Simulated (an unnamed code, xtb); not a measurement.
Stretching the Te1–H2 bond in CH4Te (SMILES C[TeH]) (multiplicity 1 held, fragments rigid). Energies count from the point at 1.663 Å.
Geometry at that point (charge 0, multiplicity 1):
```xyz
6

Te     0.01201     0.23528     0.23178
H     -0.34300     1.36480    -0.93638
C     -0.03052    -1.41898    -1.16613
H      0.73152    -1.27550    -1.92532
H     -1.01819    -1.49803    -1.60875
H      0.18817    -2.31182    -0.58509
```

```tsv
level	energy at R = 5.322 Å (kJ/mol)	cost
GFN2-xTB	374.1	-
R-HF/def2-SVP	674.8	-
U-HF/def2-SVP	203.4	-
R-MP2/def2-SVP	333.2	-
U-MP2/def2-SVP	272.0	-
R-SCS-MP2/def2-SVP	269.4	-
U-SCS-MP2/def2-SVP	278.4	-
R-CCSD/def2-SVP	321.5	-
U-CCSD/def2-SVP	281.4	-
R-CCSD(T)/def2-SVP	248.5	-
U-CCSD(T)/def2-SVP	283.8	-
R-CCSDT/def2-SVP	285.7	-
R-CCSDT(Q)/def2-SVP	282.9	-
CASSCF(2,2)/def2-SVP	257.6	-
SC-NEVPT2 on CASSCF(2,2)/def2-SVP	273.3	×1
FIC-NEVPT4(SD) on CASSCF(2,2)/def2-SVP	281.8	×1
FIC-MRCISD on CASSCF(2,2)/def2-SVP	280.9	-
FIC-MRCISD+Q on CASSCF(2,2)/def2-SVP	284.0	×1
```

The rows run from 203.4 (U-HF/def2-SVP) to 674.8 kJ/mol (R-HF/def2-SVP). In def2-SVP the value moves R-HF 674.8, R-MP2 333.2, R-CCSD 321.5, R-CCSD(T) 248.5, a shift of -426.4 from R-HF to R-CCSD(T). At this length R-CCSD ends too high and R-CCSD(T) falls too low (R-CCSDT(Q) gives 282.9 and FIC-MRCISD+Q 284.0 kJ/mol): both values are failures of these methods on a closed-shell reference as the bond breaks, not the bond's true energy.

Restricted levels (R-, RO-) in cc, def2 and unpolarised 6-31G sets keep to the state of the molecule at rest. U- levels take the lowest unrestricted solution at each point, which mixes spins at long bonds. Active spaces are followed from a long bond inwards. Curves can end on different states.

Cores are frozen in the correlated methods. Filled d and f shells under p-block atoms count as core.

Doubts at one or more of the structures used: a restricted determinant that unrestricted orbitals would lower (R-HF/def2-SVP, R-MP2/def2-SVP, R-SCS-MP2/def2-SVP, R-CCSD/def2-SVP, R-CCSD(T)/def2-SVP, R-CCSDT/def2-SVP, R-CCSDT(Q)/def2-SVP); a spin-contaminated determinant (U-HF/def2-SVP, U-MP2/def2-SVP, U-SCS-MP2/def2-SVP, U-CCSD/def2-SVP, U-CCSD(T)/def2-SVP); other coupled-cluster roots lie near (R-CCSD/def2-SVP, R-CCSD(T)/def2-SVP, R-CCSDT/def2-SVP, R-CCSDT(Q)/def2-SVP).

Programs: unnamed code; xtb for the GFN methods.  In def2 rows elements past Kr take small-core potentials, without spin–orbit coupling. The GFN methods have no spin term and hold the electronic entropy of 300 K.

Costs are rough ratios of core time to FIC-NEVPT4(SD) on CASSCF(2,2)/def2-SVP (about 1.6 s over the structures, on one shared machine); a dash marks a level with no comparable run of its own.
